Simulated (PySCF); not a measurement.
Here is a job for PySCF.
```python
from pyscf import gto, scf, dft
from pyscf.prop import polarizability

mol = gto.Mole()
mol.atom = '''
    B     0.497995   -0.392487    0.721870
    F     1.776533   -0.639011    0.862894
    F    -0.279599   -0.685537    1.740453
    N     0.004321    0.168513   -0.456687
    C    -0.761050    0.641157   -1.241672
    O    -1.428291    1.107105   -2.049078
'''
mol.basis = '6-31g'
mol.charge = 0
mol.spin = 0
mol.verbose = 4
mol.build()

mf = dft.RKS(mol)
mf.xc = 'b3lyp'
mf.kernel()
alpha = mf.Polarizability().polarizability()[2, 2]
print('alpha_zz =', alpha)
```

Problem. What does this run give for the number of basis functions, nuclear repulsion energy, HOMO energy, HOMO-LUMO gap, total energy, Mulliken (on the basis functions themselves) charges in atom order?

Solution. 
| Property | Value |
|---|---|
| number of basis functions | 54 |
| nuclear repulsion energy | 196.0166 Eh |
| HOMO energy | -9.19 eV |
| HOMO-LUMO gap | 8.05 eV |
| total energy | -392.6545 Eh |
| Mulliken (on the basis functions themselves) charges in atom order | B1 0.72, F2 -0.26, F3 -0.27, N4 -0.35, C5 0.42, O6 -0.26 |

Problem. Roughly what does it cost on one core?

Solution. around 13 core-seconds (rough).
